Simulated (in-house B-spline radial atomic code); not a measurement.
Ionising the bohrium ion Bh⁵⁺ with different functionals

Computed with an all-electron radial atomic-structure program (B-spline basis): scalar-relativistic (spin-free X2C) Hamiltonian, Fermi nucleus of rms radius 5.97332 fm, spin-polarised at highest spin, spherical fractional occupations for the functionals, the average over the highest-spin determinants for Hartree-Fock. The ionisation energy is the difference of two self-consistent energies, [Rn] 5f14 6d2 → [Rn] 5f14 6d1, without Breit or QED terms; ε is the level of the shell that loses the electron (its least bound occupied spin orbital). There is no spin-orbit coupling in this Hamiltonian.

Hybrids are left out here: with spherical fractional occupations of an open shell their exact exchange keeps a self-interaction that integer-occupation calculations don't have.

```tsv
method	rung	ΔSCF (eV)	-ε(6d) (eV)
Hartree-Fock	Hartree-Fock	60.00	60.39
LDA VWN5	LDA	61.46	55.27
LDA PW92	LDA	61.45	55.26
LDA exchange-only	LDA	?	?
PBE	GGA	61.10	54.94
PBEsol	GGA	61.16	55.01
BLYP	GGA	61.02	54.81
RPBE	GGA	60.99	54.84
PW91	GGA	61.20	55.04
BP86	GGA	61.19	55.04
AM05	GGA	61.16	55.00
OLYP	GGA	61.13	54.97
TPSS	meta-GGA	60.92	54.79
SCAN	meta-GGA	?	?
r2SCAN	meta-GGA	60.97	54.92
revTPSS	meta-GGA	60.92	54.80
```

**Question.** What does SCAN give?

**Answer.** ΔSCF 61.46 eV, and -ε(6d) = 55.30 eV.

**Question.** What does LDA exchange-only give?

**Answer.** ΔSCF 60.08 eV, and -ε(6d) = 53.95 eV.

**Question.** How do they compare with the NIST value?

**Answer.** NIST lists 62.1 eV ± 0.5 (semi-empirical, ground level to ground level). Errors run from -2.10 to -0.64 eV. The correlated functionals all miss on the same side by more than they spread, so the cause is common to them (spin-orbit coupling, Breit-QED terms, multiplet and fine-structure energies, or a listed next ion that isn't the cheapest removal here) and closeness doesn't rank the functionals. Hartree-Fock also lacks correlation.

Timing: 16 timed runs behind this needed 0.32 to 0.58 s of wall time each (median 0.36 s), on one thread (processor not recorded).
